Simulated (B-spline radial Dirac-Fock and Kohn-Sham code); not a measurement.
Satellites and hypersatellites of the K lines of Db³⁵⁺

System: the Db³⁵⁺ ion, [Xe] 4f14 5d2 (predicted ground configuration).

These are calculated numbers from a radial atomic solver; the model is Dirac-Fock (average of configuration) total-energy differences with a finite nucleus, the Breit interaction including its frequency dependence, and self-energy and vacuum-polarisation corrections. Each two-hole energy is an average over J within one jj subconfiguration, not an observable level; in light atoms, where LS coupling holds, the j-resolved values are not observed lines, and for a K spectator the Kα1 hypersatellite is nearly forbidden. No correlation.

Lines without a spectator: Kα2 (K-L2) 129857.7 eV, Kα1 (K-L3) 137334.3 eV, Kβ3 (K-M2) 152751.9 eV, Kβ1 (K-M3) 154551.2 eV. Shifts in eV with one spectator hole (a dash: not computed, or left out as unreliable):

| spectator hole | Kα2 | Kα1 | Kβ3 | Kβ1 |
| --- | --- | --- | --- | --- |
| K (1s) | +1809.7 | +2128.5 | +2405.5 | +2483.7 |
| L2 (2p1/2) | +280.1 | +437.0 | – | +695.9 |
| L3 (2p3/2) | +118.3 | +163.5 | +356.5 | – |
| M2 (3p1/2) | – | +79.5 | +123.0 | +149.8 |
| M3 (3p3/2) | +21.93 | – | +71.6 | +79.1 |
| M4 (3d3/2) | +5.12 | +4.90 | – | – |
| M5 (3d5/2) | -1.38 | +5.95 | – | – |
